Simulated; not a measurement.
The numbers below are computed, except where a source is named.
All-electron atom: neutral flerovium in [Rn] 5f14 6d9 7s2 7p2 7d1 (a chosen configuration; the ground configuration is not known). Level of theory: scalar-relativistic Kohn-Sham, r2SCAN, spin-unpolarised, spherical densities, finite nucleus; meta-GGA in the generalised Kohn-Sham scheme; Fermi nuclear charge, rms radius 6.1 fm (estimated from 0.836 A^(1/3) + 0.57 fm) (a radial shooting solver on a logarithmic mesh with Libxc functionals).

Local quantities along the radius. ELF = 1/(1 + alpha^2) is the electron localisation function; alpha = (tau - tau_W)/tau_unif compares the Pauli kinetic energy density with that of the uniform gas. tau is taken from the large components.

```
   r/bohr * ELF (the largest magnitude, 1, reaches the edge; | marks zero)
0.0005249 |                                                      *
0.0007524 |                                                      *
  0.00107 |                                                      *
 0.001521 |                                                      *
  0.00218 |                                                      *
   0.0031 |                                                      *
 0.004409 |                                                     *
 0.006319 |                                                *
 0.008985 |                              *
  0.01288 |                 *
  0.01831 |                           *
  0.02604 |                                        *
  0.03732 |                                   *
  0.05307 |                  *
  0.07606 |                                *
   0.1082 |                                 *
   0.1538 |                  *
   0.2204 |                                     *
   0.3134 |                    *
   0.4457 |                             *
   0.6388 |                              *
   0.9083 |                        *
    1.302 |                             *
    1.851 |                        *
    2.632 |                   *
    3.773 |         *
    5.364 |*
    7.628 |*
    10.93 |*
    15.55 *
    22.28 *
```

On this mesh the ELF has minima near r = 0.013, 0.053, 0.15, 0.37, 0.76 bohr, which separate the shells, and maxima near 0.031 (0.75), 0.091 (0.69), 0.22 (0.70), 0.54 (0.65), 1.3 (0.55).

Self-consistent cycle (total energy in hartree, residual of the potential): 1: -49231.93583, 2e+01; 2: -49236.58304, 1e+01; 3: -49236.60041, 2e+00; 4: -49236.34593, 3e-01; 5: -49236.47451, 2e-02; 6: -49236.49065, 2e-03; 7: -49236.49096, 6e-04; 8: -49236.49112, 8e-05; 9: -49236.49108, 2e-05; 10: -49236.49109, 8e-06.

Run time: the run behind this needed 3.9 s (wall time) on one thread (processor not recorded).
